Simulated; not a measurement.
Neutral californium inside a hard spherical wall (all orbitals vanish at R), configuration held at [Rn] 5f10 7s2 and not refilled when levels cross. All-electron calculation, scalar-relativistic Kohn-Sham, PBE, spin-polarised, spherical densities, finite nucleus; open shells are filled with parallel spins first (spin-orbit coupling, left out, can overturn this in heavy ions); Fermi nuclear charge, rms radius 5.84 fm (estimated from 0.836 A^(1/3) + 0.57 fm). Program: a radial shooting solver on a logarithmic mesh with Libxc functionals. Eigenvalues in eV for spin up, with the zero of energy where the potential of the charges vanishes at infinity; a dash marks a level that is unbound or too diffuse for the functional's potential to be trusted. A positive occupied level is held by the wall or, in an anion where self-interaction has pushed it up, behind a barrier. The pressure on the wall is -dE/dV.

R (bohr)  E (hartree)  kinetic (hartree)    e(6s)    e(6p)   e(5f)   e(7s)  e(6d, empty)  e(7p, empty)  pressure (GPa)
free      -32913.0336          39784.303  -57.011  -24.823  -5.060  -4.054        -0.917        -0.897               0
20        -32913.0336          39784.303  -57.011  -24.823  -5.060  -4.054        -0.917        -0.895        < 0.0001
15        -32913.0336          39784.304  -57.009  -24.821  -5.059  -4.053        -0.913        -0.871        0.000123
8         -32913.0199          39784.411  -56.465  -24.284  -4.523  -3.556        -0.303         0.490           0.484
7         -32912.9976          39784.544  -55.952  -23.785  -4.018  -2.986         0.266         1.686            1.66
6         -32912.9382          39784.849  -55.029  -22.903  -3.103  -1.741         1.348         4.094            6.13
4         -32912.1825          39788.227  -49.509  -17.805   2.616   9.525         8.775        22.805             159
3.5       -32911.3492          39791.897  -45.590  -14.034   6.921  19.536        14.538        37.612             468
2.5       -32903.9559          39821.898  -24.236   10.112  31.192  86.094        50.263        124.08            6600
2         -32886.9394          39884.159   10.574   54.546  66.500  200.90        112.46        260.64           35100

Cost: 10 timed runs behind this took 0.3 to 0.41 s of wall time each (median 0.38 s), on one thread (processor not recorded).
